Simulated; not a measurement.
Starting geometry of a relaxation: CH4F2Si2, drawn as C=[SiH][SiH](F)F.

```xyz
9

C      1.6758    -0.8519    -0.1740
F     -1.7937     1.4301     1.5136
F     -2.4924     0.5705    -1.0078
Si    -1.4807     0.2898     0.3116
Si     0.6499     0.4572    -0.3360
H      1.3066    -1.7814     0.2452
H      2.7104    -0.7716    -0.4881
H     -1.7252    -1.0606     0.8397
H      1.1494     1.7179    -0.9042
```
Charge 0, spin multiplicity 1.

Task: Describe the outcome of relaxing it with B3LYP (VWN5)/def2-TZVP, restricted.

Result: After 9 energy evaluations the energy has fallen by 8.34 kcal/mol and the intended bonds are there. The end point (Cs): minimum.

Final geometry:
```xyz
9

C      1.7305    -0.8567    -0.1875
F     -1.8679     1.3868     1.4404
F     -2.5162     0.5893    -0.8990
Si    -1.5266     0.2966     0.3220
Si     0.6928     0.4925    -0.3599
H      1.3851    -1.7956     0.2283
H      2.7734    -0.8436    -0.4810
H     -1.8497    -1.0358     0.8657
H      1.1787     1.7665    -0.9289
```

Another start of this set ends 10.1 kcal/mol lower at this level (F[SiH](F)C=[SiH2]; C1). Bonds are judged by distance (1.2 times the sum of covalent radii, 1.32 for bridging hydrogen, 1.5 where pieces are held stiffly; atoms across a flat four-ring of two O, N, S or halogen bridges, and doubly bridged s-block atoms, are not joined).
